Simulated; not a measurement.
Molecular dynamics of Si₁₆F, charge -1

The input (input.yaml):

```yaml
accuracy: low
crystal:
  lattice:
    - [0.0, 5.43, 5.43]
    - [5.43, 0.0, 5.43]
    - [5.43, 5.43, 0.0]
  atoms:
    - { symbol: Si, position: [-0.00092316, 0.00073955, 0.0006963] }
    - { symbol: Si, position: [0.12144917, 0.12636349, 0.12595479] }
    - { symbol: Si, position: [-0.00109227, 0.00101884, 0.49905544] }
    - { symbol: Si, position: [0.12498687, 0.12405418, 0.6252717] }
    - { symbol: Si, position: [-0.00084363, 0.49968548, 0.00055714] }
    - { symbol: Si, position: [0.12411868, 0.62502412, 0.12600131] }
    - { symbol: Si, position: [0.00136264, 0.49874402, 0.50059079] }
    - { symbol: Si, position: [0.12472691, 0.62560186, 0.6250167] }
    - { symbol: Si, position: [0.49915799, 0.00073993, -0.00033188] }
    - { symbol: Si, position: [0.62547537, 0.12614951, 0.12566679] }
    - { symbol: Si, position: [0.50045838, 0.00056098, 0.49936037] }
    - { symbol: Si, position: [0.62565768, 0.12626304, 0.6219549] }
    - { symbol: Si, position: [0.49995732, 0.50006759, 2.333e-05] }
    - { symbol: Si, position: [0.62541582, 0.62300627, 0.12561651] }
    - { symbol: Si, position: [0.500309, 0.49982642, 0.49944972] }
    - { symbol: Si, position: [0.626776, 0.62466935, 0.62405574] }
    - { symbol: F, position: [0.24503092, 0.75434616, 0.74804763] }
total_charge: -1
basis:
  ecutwfc: 420.0
kpoints:
  mp_grid: { grid: [2, 2, 2] }
hamiltonian:
  xc: pbesol
  pseudopotentials: { kind: paw, paw: { folder: soft_1 } }
scf:
  occupations: { method: fermi_dirac, width: 0.02 }
  lower_state_search: "off"
md:
  timestep: 2
  n_steps: 130
  ensemble: nvt_langevin
  temperature: 1500.0
  initial_velocities: maxwell_boltzmann
  seed: 229877
  friction: 0.005
```

Launched with:

```bash
$ dft run input.yaml --threads 1 --pin off --max-ram 3072MiB --backend cpu --events-out ev --progress --plain --runs-dir out
```

It starts from a partly relaxed structure (largest force component 0.07 eV/Å).

Output, in part (step lines):

```
md step     0: t =     0.00 fs  T =  1411.8 K  F+E_penalty+E_count = -10735.10251952 eV  E_kin = 3.102240 eV  (12 SCF iters)
md step     1: t =     2.00 fs  T =  1301.5 K  F+E_penalty+E_count = -10735.02741994 eV  E_kin = 2.860029 eV  (8 SCF iters)
md step     2: t =     4.00 fs  T =  1229.5 K  F+E_penalty+E_count = -10734.81998677 eV  E_kin = 2.701714 eV  (8 SCF iters)
md step     3: t =     6.00 fs  T =  1096.4 K  F+E_penalty+E_count = -10734.50810132 eV  E_kin = 2.409324 eV  (8 SCF iters)
md step     4: t =     8.00 fs  T =   971.9 K  F+E_penalty+E_count = -10734.12734981 eV  E_kin = 2.135740 eV  (8 SCF iters)
md step     5: t =    10.00 fs  T =   836.9 K  F+E_penalty+E_count = -10733.71827485 eV  E_kin = 1.838956 eV  (6 SCF iters)
md step     6: t =    12.00 fs  T =   655.8 K  F+E_penalty+E_count = -10733.33449057 eV  E_kin = 1.441106 eV  (6 SCF iters)
md step     7: t =    14.00 fs  T =   510.9 K  F+E_penalty+E_count = -10733.00945155 eV  E_kin = 1.122652 eV  (6 SCF iters)
[... lines left out ...]
md step   130: t =   260.00 fs  T =  1007.3 K  F+E_penalty+E_count = -10731.93638371 eV  E_kin = 2.213393 eV  (8 SCF iters)
```

The steps, from the saved trajectory:

| time (fs) | T (K) | potential energy less start (eV) |
| --- | --- | --- |
| 0 | 1412 | 0.000 |
| 8 | 972 | 0.975 |
| 16 | 401 | 2.335 |
| 24 | 514 | 2.394 |
| 32 | 909 | 1.753 |
| 40 | 1222 | 1.454 |
| 48 | 1057 | 1.681 |
| 56 | 1084 | 1.920 |
| 64 | 949 | 2.333 |
| 72 | 842 | 2.703 |
| 80 | 758 | 2.643 |
| 88 | 905 | 2.267 |
| 96 | 1341 | 1.638 |
| 104 | 1306 | 1.815 |
| 112 | 971 | 2.730 |
| 120 | 1012 | 2.890 |
| 128 | 1288 | 2.159 |
| 136 | 1494 | 1.830 |
| 144 | 1384 | 2.066 |
| 152 | 1248 | 2.419 |
| 160 | 1260 | 2.521 |
| 168 | 1272 | 2.394 |
| 176 | 1334 | 2.263 |
| 184 | 1332 | 2.368 |
| 192 | 1229 | 2.630 |
| 200 | 1137 | 2.796 |
| 208 | 1387 | 2.812 |
| 216 | 1135 | 3.040 |
| 224 | 1197 | 3.256 |
| 232 | 948 | 3.527 |
| 240 | 1108 | 3.421 |
| 248 | 1117 | 3.070 |
| 256 | 1127 | 3.067 |

The run went to its last step. The mean temperature of the second half is 19 % below the set value. A run of 0.26 ps of so small a system gives no equilibrium averages. Limits of this set-up: coarse k mesh, PAW files made for another functional, a small cell, in which the defect meets its images, low accuracy level, charged cell in a uniform background, uncorrected.

Mean squared displacements from the first frame to the last, about the centre of mass: Si 0.16 Å², F 0.10 Å².

Last frame:

```xyz
17
Lattice="0.0000 5.4300 5.4300 5.4300 0.0000 5.4300 5.4300 5.4300 0.0000" Properties=species:S:1:pos:R:3
Si -0.378 -0.102 -0.304
Si 0.740 1.316 1.084
Si 2.317 2.639 0.117
Si 3.986 3.977 1.230
Si 2.662 0.232 2.330
Si 3.981 1.546 3.870
Si 5.451 2.895 2.898
Si 7.080 4.130 4.126
Si -0.850 2.244 2.665
Si 0.875 3.620 3.971
Si 2.223 5.042 2.737
Si 3.392 6.353 4.352
Si 2.409 2.607 5.225
Si 3.553 3.747 6.680
Si 5.271 5.128 5.455
Si 6.632 6.524 6.753
F 8.014 5.527 5.301
```

The run took 11 min on 1 thread of Arm Neoverse V2, with other jobs on the host, peak memory 0.58 GiB.
